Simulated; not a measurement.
`C[S][K]` + H–F → `[F][K]` + CH₃SH at 400 K and 1 bar (ligand exchange at a K–S bond).

Gas-phase electronic energies from the program, PBE0-D4/def2-TZVP geometries. CBS: MP2 limit from def2 TZ/QZ plus the TZ coupled-cluster correction, frozen cores. This one scheme is used for every species. For K outer-core shells are correlated without core-valence functions, which leaves a few kJ/mol of doubt a bond. Scalar relativity is left out up to krypton.

```tsv
species	CCSD(T)/CBS energy (Eh)	H − E (kJ/mol)	S (J/(mol·K))
`C[S][K]`	-1037.10009	121.7	348.7
H–F	-100.39570	36.5	182.2
`[F][K]`	-699.28088	15.6	237.0
CH₃SH	-438.22835	138.7	269.4
```

H − E and S are ideal-gas, rigid-rotor, harmonic terms from PBE0-D4/def2-TZVP. 1 Eh = 2625.50 kJ/mol, R = 8.31446 J/(mol·K).

By hand: ΔE, ΔH, ΔS and ΔG.

ΔE = (-699.28088) + (-438.22835) − (-1037.10009) − (-100.39570) = -0.01344 Eh = -35.3 kJ/mol. Δ(H − E) = 15.6 + 138.7 − 121.7 − 36.5 = -3.9, so ΔH = -39.2 kJ/mol. ΔS = 237.0 + 269.4 − 348.7 − 182.2 = -24.5 J/(mol·K). ΔG = -39.2 − 400 × (-24.5)/1000 = -29.4 kJ/mol.

By hand: the equilibrium constant, and the temperature at which ΔG would vanish if ΔH and ΔS stayed fixed.

log₁₀ K = −ΔG/(RT ln 10) = 3.8. ΔG = 0 at ΔH/ΔS = 1600 K.

ΔH outweighs TΔS. A doubt of 5 kJ/mol in ΔE shifts log₁₀ K by 0.7 here. Modes under 60 cm⁻¹, often nearly free rotors, make the harmonic entropy too high. These are equilibria of isolated gas molecules and say nothing of rates. Largest T1 diagnostic: 0.012 (customary marks: 0.02 for closed shells, 0.045 for open ones).

Wall times of runs on species here (2 to 6 atoms): PBE0-D4/def2-TZVP relaxation (4 runs), 0.76 to 29 s each; PBE0-D4/def2-TZVP vibrational analysis (4 runs), 1.2 to 90 s each. They ran on 2 to 4 threads of Intel Xeon 6975P-C (where recorded). Some hosts were shared with other jobs. The program was a development build.
